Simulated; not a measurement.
Input (RI-MP2/cc-pV(T+d)Z): A basis named .json is the Basis Set Exchange file of that set.

Input:
```yaml
crystal:
  periodic: [false, false, false]
  atoms:
    - {symbol: Si, position_ang: [0.00714127, 1.04995696, 0.80957954]}
    - {symbol: H, position_ang: [-0.41840924, 1.86076314, -0.40814884]}
    - {symbol: Si, position_ang: [0.01975272, -0.90056355, -0.58375403]}
    - {symbol: H, position_ang: [0.97687736, -0.69981080, -1.70695297]}
    - {symbol: H, position_ang: [-1.33626862, -1.10126450, -1.16589692]}
    - {symbol: H, position_ang: [0.40128468, -2.15119550, 0.11944169]}
basis:
  gaussian:
    orbitals: cc-pV_T+d_Z.json
    fitting: {mean_field: def2-universal-jkfit, correlation: cc-pVTZ-RIFIT.json}
magnetization: {spin_polarized: false}
correlation: {method: mp2, electrons: outside_noble_gas}
```

End of the output:

```
WARN dft: RAYON_NUM_THREADS=1 ignored (pool sized by the plan → 1); use --threads N
Functional definition: HF
integrals: 0.06 GiB planned
328 factors; integrals over basis functions are off by at most 1.2e0 eV
364 factors; integrals over basis functions are off by at most 7.4e-1 eV
mean field: 0.23 GiB planned
mean field evaluation 1: about -15785.4911 eV, gradient 1.2e1 eV
mean field evaluation 2: about -15786.4230 eV, gradient 4.2e0 eV
mean field evaluation 4: about -15786.5607 eV, gradient 2.9e-1 eV
mean field -15786.56174035 eV, -580.1454434419 hartree, gradient 1.1e-6 eV, S^2 0.000000; 0 other end points of the search recorded, 0 dependent functions left out; unrestricted orbitals would lower it
mean field evaluation 8: about -15786.6324 eV, gradient 4.0e0 eV
10 core orbitals not correlated
reference -15786.56174035 eV, -580.1454434419 hartree; 6, 6 occupied and 118, 118 virtual orbitals, 364 factors
second order -6.29621414 eV of doubles, -0.00000000 eV of singles
Total energy: -15792.85795449 eV, -580.3768250438 hartree
```
